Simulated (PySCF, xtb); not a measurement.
In(Cl)2(OH)(NH3) (Cl2H4InNO), SMILES N.[OH][In]([Cl])[Cl] (of its parts, which are bonded in the computed structure), neutral, multiplicity 1. The values are those of a single conformer.

Harmonic wavenumbers (cm⁻¹) from GFN2-xTB (xtb) at its own minimum, in rising order: 37, 63, 71, 82, 109, 126, 174, 258, 283, 320, 399, 411, 444, 683, 1149, 1469, 1482, 3375, 3392, 3404, 3664.

**Question.** What does PySCF 2.14.0 with PBE-D3(BJ)/def2-SVP give at its own minimum? (An estimate is asked for; the answer gives what the named calculation found.)

**Answer.** 56, 57, 90, 107, 120, 144, 160, 328, 339, 357, 564, 564, 580, 803, 1102, 1565, 1571, 3382, 3512, 3524, 3728. Paired by order, the mean absolute difference is 66 cm⁻¹ and the zero-point energies are 30.6 and 32.4 kcal/mol.
